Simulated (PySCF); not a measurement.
Bonds: Mo1-O2 2.335 Å, Mo1-C5 1.959 Å, Mo1-C7 2.053 Å, Mo1-C9 2.039 Å, Mo1-C11 2.043 Å, Mo1-C13 2.044 Å, C5-O6 1.152 Å, C7-O8 1.143 Å, C9-O10 1.146 Å, C11-O12 1.145 Å, C13-O14 1.145 Å. O2 carries H3, H4.

Geometry: PBE0-D3(BJ)/def2-SVP; GIAO shifts from PySCF 2.14.0 with density-fitted response routines, gas phase, scalar relativity only through the core potential, averaged over equivalent atoms.

At PBE0/pcSseg-1 (def2-TZVP on Mo) (237 basis functions, 2.7 min wall time on 1 thread of an AMD EPYC, shared host):
```tsv
atoms	δ (ppm)
O6	433.6
O8/O10/O12/O14	418.3
O2	-52.9
H3/H4	0.63
C5	228.0
C7/C9/C11/C13	214.2
```

Shifts are taken against calculated references (same method and geometry level): H2O for 17O (σref 334.56); TMS for 1H (σref 31.27) and 13C (σref 184.41).

Question: What do these become at wB97X-D/pcSseg-1 (def2-TZVP on Mo)?

Answer: 
```json
{"atoms": "O6", "δ at wB97X-D/pcSseg-1 (def2-TZVP on Mo)": "433.7", "change": "+0.1"}
{"atoms": "O8/O10/O12/O14", "δ at wB97X-D/pcSseg-1 (def2-TZVP on Mo)": "419.7", "change": "+1.4"}
{"atoms": "O2", "δ at wB97X-D/pcSseg-1 (def2-TZVP on Mo)": "-59.1", "change": "-6.2"}
{"atoms": "H3/H4", "δ at wB97X-D/pcSseg-1 (def2-TZVP on Mo)": "0.59", "change": "-0.04"}
{"atoms": "C5", "δ at wB97X-D/pcSseg-1 (def2-TZVP on Mo)": "230.8", "change": "+2.8"}
{"atoms": "C7/C9/C11/C13", "δ at wB97X-D/pcSseg-1 (def2-TZVP on Mo)": "216.8", "change": "+2.6"}
```

References, each an isolated molecule treated in the same way: 17O (σref 333.19) against H2O; 1H (σref 31.38), 13C (σref 184.54) vs TMS.

The largest change is at O2 (oxygen bonded to Mo, 2 H). Cost: 237 basis functions, 2.6 min wall time on 1 thread of an AMD EPYC, shared host.

Mo is described by an effective core potential, so it has no shielding of its own here; spin–orbit effects on the atoms bonded to it, which can be large, are absent, and the values of these neighbours are rough. Unscaled 17O shifts of doubly bonded oxygen tend to come out too high, by tens of ppm or more. Experimental scales use liquid or dissolved standards, which lie at an offset from isolated H2O (liquid H2O: subtract about 36 ppm).
